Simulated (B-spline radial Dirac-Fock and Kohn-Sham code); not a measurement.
Calculated with a radial atomic solver, using multi-electron Dirac-Fock with separately optimised hole states, Breit and Lamb-shift corrections added in first order. Correlation energy is missing from these numbers.

Question: An atom or ion in its tabulated ground configuration has these computed binding energies (the last is its least bound level). Which is it?

```tsv
level	binding energy (eV)
1s	22125.4
3s	596.7
3p1/2	494.5
3d5/2	287.8
4p3/2	53.51
4d	8.15
5s	5.93
```

Answer: Ru: Z = 44 with 44 electrons, [Kr] 4d7 5s1. The hydrogen-like estimate √(E/Ry) = 40.3 for the K level lies 3.7 below Z (screening lowers it, relativity raises it); the outermost level, at 5.93 eV, points to the charge.

Question: An atom or ion in its tabulated ground configuration has these computed binding energies (the last is its least bound level). Which is it?

```
level  binding energy (eV)
   1s              12197.1
   2s               1868.0
2p1/2               1692.3
2p3/2               1656.3
   3s                493.3
3p3/2                423.9
   3d                330.4
```

Answer: As¹¹⁺: Z = 33 with 22 electrons, [Ar] 3d4. The hydrogen-like estimate √(E/Ry) = 29.9 for the K level lies 3.1 below Z; the outermost level, at 330.4 eV, points to the charge.

Question: An atom or ion in its tabulated ground configuration has these computed binding energies (the last is its least bound level). Which is it?

```
level  binding energy (eV)
   2s              22556.1
2p3/2              17732.8
   3s               5872.2
   5s                463.6
5d3/2                228.9
   6s                155.1
   5f                111.7
```

Answer: Np⁸⁺: Z = 93 with 85 electrons, [Xe] 4f14 5d10 5f1 6s2 6p4.

Question: An atom or ion in its tabulated ground configuration has these computed binding energies (the last is its least bound level). Which is it?

```tsv
level	binding energy (eV)
K	19473.3
L1	3181.8
L2	2946.2
L3	2851.5
M2	805.6
M3	788.2
M4,5	640.1
```

Answer: Nb¹⁶⁺: Z = 41 with 25 electrons, [Ar] 3d7. The hydrogen-like estimate √(E/Ry) = 37.8 for the K level lies 3.2 below Z (screening lowers it, relativity raises it); the outermost level, at 640.1 eV, points to the charge.

Question: An atom or ion in its tabulated ground configuration has these computed binding energies (the last is its least bound level). Which is it?

| level | binding energy (eV) |
| --- | --- |
| 1s | 41997.3 |
| 3p1/2 | 1348.6 |
| 3d3/2 | 960.0 |
| 4s | 322.2 |
| 4p3/2 | 236.5 |
| 4d5/2 | 124.5 |
| 6s | 9.84 |

Answer: Pr⁺: Z = 59 with 58 electrons, [Xe] 4f3 6s1. The hydrogen-like estimate √(E/Ry) = 55.6 for the K level lies 3.4 below Z (screening lowers it, relativity raises it); the outermost level, at 9.84 eV, points to the charge.
